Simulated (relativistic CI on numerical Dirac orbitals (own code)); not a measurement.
# Md3+: 4f photoemission

Computed with this model: Dirac-Coulomb-Breit CI, orbitals from a KLI potential per configuration, model QED (radiative potential, 1s self-energy scaled to tabulated hydrogen-like ionisation energies), valence Slater integrals scaled by 0.7, multiplet model of photoemission in the sudden approximation; configurations [Rn] 5f12 → [Xe] 4f13 5d10 5f12 6s2 6p6; 300 K; Lorentzian 0.7 eV and Gaussian 0.6 eV FWHM. Energies are those of the free ion, without screening or charge transfer. The energies are binding energies and can lie tens of eV above those of solids. S is read from ⟨S²⟩ = S(S + 1).

Computed curve for free ion, scaled to 100 at the maximum (points under 2 are left out and the grid is thinned):

(Energy (eV), Intensity): (632.4, 2.0), (632.7, 2.4), (633.0, 2.9), (633.3, 3.7), (633.6, 4.7), (633.9, 6.4), (634.2, 9.2), (634.5, 14.7), (634.9, 31.9), (635.2, 55.7), (635.5, 81.9), (635.8, 98.3), (636.1, 96.1), (636.4, 73.7), (636.7, 48.3), (637.0, 32.3), (637.3, 22.9), (637.6, 17.1), (637.9, 14.9), (638.2, 17.6), (638.5, 23.9), (638.8, 26.4), (639.1, 22.7), (639.5, 19.9), (639.8, 18.6), (640.1, 15.3), (640.4, 12.7), (640.7, 11.3), (641.0, 10.3), (641.3, 9.9), (641.6, 9.4), (641.9, 7.7), (642.2, 5.4), (642.5, 3.5), (642.8, 2.5), (652.9, 2.1), (653.2, 2.5), (653.6, 3.3), (653.9, 4.3), (654.2, 5.9), (654.5, 8.8), (654.8, 14.7), (655.1, 25.9), (655.4, 41.7), (655.7, 58.2), (656.0, 71.8), (656.3, 74.5), (656.6, 72.1), (656.9, 69.9), (657.2, 57.1), (657.5, 36.8), (657.8, 21.1), (658.2, 11.0), (658.5, 7.4), (658.8, 5.3), (659.1, 4.1), (659.4, 3.2), (659.7, 2.8), (660.0, 2.4), (660.3, 2.1)

The ground state has S = 0.98, and the centroid lies at 645.17 eV.
